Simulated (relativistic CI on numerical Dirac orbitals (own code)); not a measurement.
# Energy levels of Sg I

Method of calculation: Dirac-Coulomb-Breit CI, orbitals from a KLI potential per configuration, model QED, valence Slater integrals scaled by 0.85, P86 correlation energy added to each configuration (own radial code, finite nucleus).

Configurations in the expansion (outside the closed core [Rn] 5f14): 6d⁴7s², 6d³7s²7p, 6d⁵7s, 6d⁴7s7p, 6d⁶, 6d⁴7s7d, 6d³7s²8s, 6d³7s²8p, 6d³7s²7d, 6d⁵7p, 6d³7s²9s, 6d³7s²6f, 6d³7s²9p, 6d³7s²7f. Double excitations out of closed p, d and f shells are left out; levels of such configurations are missing from the list, as are those of other unlisted configurations, and high levels can miss mixing partners.

The lowest level is 6d⁴7s² ⁵D0, with 54 % of that term; Hund's rules for 6d⁴7s² give ⁵D with J = 0, in agreement.

```tsv
No.	Configuration	Term	J	E (cm⁻¹)	%	Next component (%)	Landé g
1	6d⁴7s²	⁵D	0	0.0	54	35 ³P	
2	6d⁴7s²	⁵D	1	3116.3	77	16 ³P	1.498
3	6d⁴7s²	⁵D	2	5590.1	82	5 6d⁵7s ⁵D	1.464
4	6d⁴7s²	⁵D	3	7489.9	73	9 ³F	1.434
5	6d³7s²7p	⁵G°	2	7830.1	51	29 ³F°	0.559
6	6d⁴7s²	⁵D	4	8890.8	52	26 ³F	1.351
7	6d³7s²7p	³D°	1	10102.6	29	22 ⁵F°	0.813
8	6d⁴7s²	⁵D	0	10977.1	35	30 ³P	
9	6d⁵7s	⁷S	3	12075.3	89	8 ⁵P	1.960
10	6d³7s²7p	³D°	2	12260.8	21	18 ⁵F°	1.179
11	6d⁴7s7p	⁵D°	0	12619.2	28	25 6d³7s²7p ⁵D°	
12	6d³7s²7p	⁵G°	3	12975.2	55	15 ³F°	0.980
13	6d⁴7s7p	⁵P°	1	13047.2	30	20 6d³7s²7p ⁵P°	2.155
14	6d⁴7s²	³H	4	13785.9	43	21 ⁵D	1.047
15	6d⁴7s²	³G	3	15003.2	55	15 ³F	0.937
16	6d⁴7s²	³F	2	15540.9	35	29 ³D	1.007
17	6d⁴7s²	³P	1	16010.3	53	28 ³D	1.151
18	6d³7s²7p	⁵D°	1	16315.2	23	19 6d⁴7s7p ⁵D°	1.132
19	6d³7s²7p	⁵G°	4	16345.1	29	19 ³G°	1.129
20	6d⁴7s7p	⁷F°	0	16591.9	49	25 6d³7s²7p ⁵D°	
21	6d⁴7s7p	⁵P°	2	17295.3	19	16 6d³7s²7p ⁵P°	1.708
22	6d⁴7s7p	⁷F°	1	17358.4	58	15 6d³7s²7p ⁵D°	1.391
23	6d³7s²7p	⁵F°	3	17522.2	19	17 6d⁴7s7p ⁷F°	1.339
24	6d⁴7s²	³H	5	17616.4	60	35 ³G	1.098
25	6d⁴7s²	³F	2	17858.4	41	26 ³D	0.980
26	6d⁴7s²	³D	3	17885.4	45	21 ³F	1.225
27	6d³7s²7p	⁵D°	2	18345.8	22	17 6d⁴7s7p ⁷F°	1.377
28	6d³7s²7p	³G°	5	18620.2	27	14 ³H°	1.185
29	6d⁴7s²	³G	4	18864.3	56	30 ¹G	1.027
30	6d⁴7s²	³H	6	19935.2	67	31 ¹I	1.114
31	6d⁴7s7p	⁷F°	2	20622.7	45	24 6d³7s²7p ⁵F°	1.336
32	6d⁴7s²	³F	4	20966.6	41	31 ³H	1.132
33	6d⁴7s²	³F	3	21780.8	52	17 ³G	1.076
34	6d³7s²7p	³H°	4	22091.7	20	16 6d⁴7s7p ⁷F°	1.208
35	6d³7s²7p	³D°	3	22141.5	13	12 ⁵D°	1.339
36	6d⁴7s²	³D	1	22200.0	46	27 ³P	0.873
37	6d³7s²7p	⁵D°	0	22586.6	38	26 ³P°	
38	6d⁴7s7p	⁷F°	3	22879.6	38	19 6d³7s²7p ³G°	1.241
39	6d³7s²7p	³P°	1	23227.5	21	17 ⁵F°	1.347
40	6d³7s²7p	³D°	2	23718.4	21	12 ³P°	1.212
41	6d³7s²7p	³D°	1	23784.8	52	16 ⁵D°	0.770
42	6d⁴7s7p	⁷D°	3	23844.4	15	12 6d³7s²7p ⁵D°	1.379
43	6d⁴7s²	¹S	0	24059.3	42	33 ³P	
44	6d³7s²7p	⁵G°	4	24149.2	42	20 ³H°	1.085
45	6d³7s²7p	⁵D°	2	24256.9	17	14 6d⁴7s7p ⁵D°	1.251
46	6d⁴7s²	³P	2	24372.2	51	23 ¹D	1.268
47	6d³7s²7p	¹S°	0	24453.7	28	28 ³P°	
48	6d⁴7s²	³G	5	24738.4	50	37 ³H	1.136
49	6d³7s²7p	³F°	4	25174.6	17	12 6d⁴7s7p ⁷F°	1.271
50	6d³7s²7p	⁵D°	2	25842.7	28	12 ³F°	1.299
51	6d³7s²7p	³I°	5	26123.6	26	15 ³H°	1.154
52	6d³7s²7p	⁵F°	3	26536.0	21	15 6d⁴7s7p ⁷F°	1.396
53	6d⁴7s²	³F	4	26902.8	33	27 ¹G	1.104
54	6d⁴7s²	³F	2	26946.0	23	22 6d⁵7s ⁵G	0.866
55	6d³7s²7p	⁵D°	1	27014.1	26	23 6d⁴7s7p ⁷D°	1.683
56	6d³7s²7p	³F°	3	27123.6	20	16 ⁵D°	1.198
57	6d³7s²7p	¹D°	2	27164.5	14	13 ³F°	1.176
58	6d⁴7s7p	⁷F°	4	27883.9	27	15 6d³7s²7p ⁵F°	1.282
59	6d⁴7s²	¹I	6	27977.7	65	29 ³H	1.056
60	6d³7s²7p	³G°	3	28250.1	20	15 ³D°	1.092
61	6d⁴7s²	¹F	3	28555.7	30	15 ³F	1.049
62	6d³7s²7p	⁵D°	4	28751.2	15	14 6d⁴7s7p ⁷P°	1.292
63	6d⁴7s7p	⁷D°	1	28802.3	20	16 6d³7s²7p ⁵D°	1.441
64	6d⁴7s²	³P	2	29048.6	43	21 6d⁵7s ⁵G	1.126
65	6d⁵7s	⁵G	3	29184.1	32	23 6d⁴7s² ¹F	1.144
66	6d³7s²7p	³G°	3	29329.1	20	13 6d⁴7s7p ³G°	1.061
67	6d³7s²7p	⁵G°	5	29502.3	36	13 6d⁴7s7p ⁷F°	1.253
68	6d⁴7s7p	⁷P°	2	29801.4	34	11 6d³7s²7p ⁵S°	1.806
69	6d⁴7s7p	⁷P°	2	30408.2	22	19 6d³7s²7p ³D°	1.570
70	6d⁵7s	⁵G	4	30478.9	67	7 ⁵D	1.176
```

Energies count from the lowest computed level; ° marks odd parity.

The mean weight of the leading LS term, summed over parents, in these 70 levels is 38 %, and that of the leading jj configuration (from the same eigenvectors) 46 %.

Correlation outside the listed configurations is missing or only estimated: errors of thousands of cm⁻¹ between configurations and terms are usual at this charge. Rates and lifetimes follow the computed energies and can be off by large factors. The fine structure of a lone outer electron comes out too small, for d and f at times inverted, and misplaced configurations move strength between like terms.

LS names give the leading component of a level, which can be under half, so a name can repeat, a term be missing and a line seem to break the LS rules.

Cost: the run behind this took 5.7 s (wall time) on one thread of AMD EPYC 7R43 (Zen 3). The host was shared, so the time is rough.
